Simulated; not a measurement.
Two isomers of FH3OSiZn: A = `F[SiH2][O][ZnH]`, B = `[F][Zn][O][SiH3]`.

Gas-phase electronic energies from the program, PBE0-D4/def2-TZVP geometries. CBS: MP2 limit from def2 TZ/QZ plus the TZ coupled-cluster correction, frozen cores. DFT in def2-TZVPP. Scalar relativity is left out up to krypton. One conformer a species, not always the lowest.

A:

```xyz
7

F    -1.464   -0.992    0.749
Si   -0.976    0.480    0.332
O     0.510    0.424   -0.264
Zn    1.859   -0.655   -0.668
H    -1.941    0.966   -0.684
H    -1.025    1.300    1.567
H     3.038   -1.523   -1.031
```

B:

```xyz
7

F     3.641   -0.794   -0.136
Zn    1.917   -0.640   -0.252
O     0.181   -0.543   -0.417
Si   -1.120    0.296    0.084
H    -2.333   -0.276   -0.554
H    -1.274    0.222    1.565
H    -1.013    1.735   -0.290
```

Problem. Which isomer does CCSD(T)/CBS put lower? Give the gap. (Best estimate.)

Solution. The program gave: A, by 107.8 kJ/mol.

Problem. Give E(B) − E(A) in kJ/mol with CCSD(T)/def2-SVP, CCSD/def2-TZVPP, BLYP-D4, B2PLYP, LDA (SPW92), CCSD(T)/def2-TZVPP, PBE0-D4. (Estimate.)

Solution. The calculation gave: CCSD(T)/def2-SVP 97.1, CCSD/def2-TZVPP 113.9, BLYP-D4 113.0, B2PLYP 114.3, LDA (SPW92) 123.5, CCSD(T)/def2-TZVPP 114.1, PBE0-D4 114.4. None reverses the order clearly.

Problem. Does the order hold for the free energy at 298.15 K (harmonic terms from PBE0-D4)? (Estimate.)

Solution. The calculation gave: Yes: G(B) − G(A) = +106.5 kJ/mol, for one conformer each. Modes under 60 cm⁻¹, often nearly free rotors, make the harmonic entropy too high.

Largest T1 diagnostic: 0.017.

Leaving LDA and LC-ωPBE aside and taking each functional with its dispersion term where it has one, the values, not all of them listed here, spread over 12.1 kJ/mol, from revPBE-D4 to B97M-V. LDA lies +13.7 kJ/mol from PBE without D4. From BLYP to BHLYP (50 % exact exchange), in def2-TZVPP and without D4, E(B) − E(A) moves by +7.6 kJ/mol.

Wall-clock times of runs on species here (7 atoms): BLYP-D4/def2-TZVPP single point (2 runs), 1.7 to 1.9 s each; revPBE-D4/def2-TZVPP single point (2 runs), 1.8 to 1.9 s each; LC-wPBE/def2-TZVPP single point (2 runs), 2.3 s each; PBE0-D4/def2-TZVPP single point (2 runs), 2.9 s each; PBE0-D4/def2-TZVP relaxation (2 runs), 35 to 41 s each; PBE0-D4/def2-TZVP vibrational analysis (2 runs), 75 to 86 s each. They ran on 2 to 4 threads of AMD EPYC 9B14 (where recorded). Some hosts were shared, and the program was a development build.
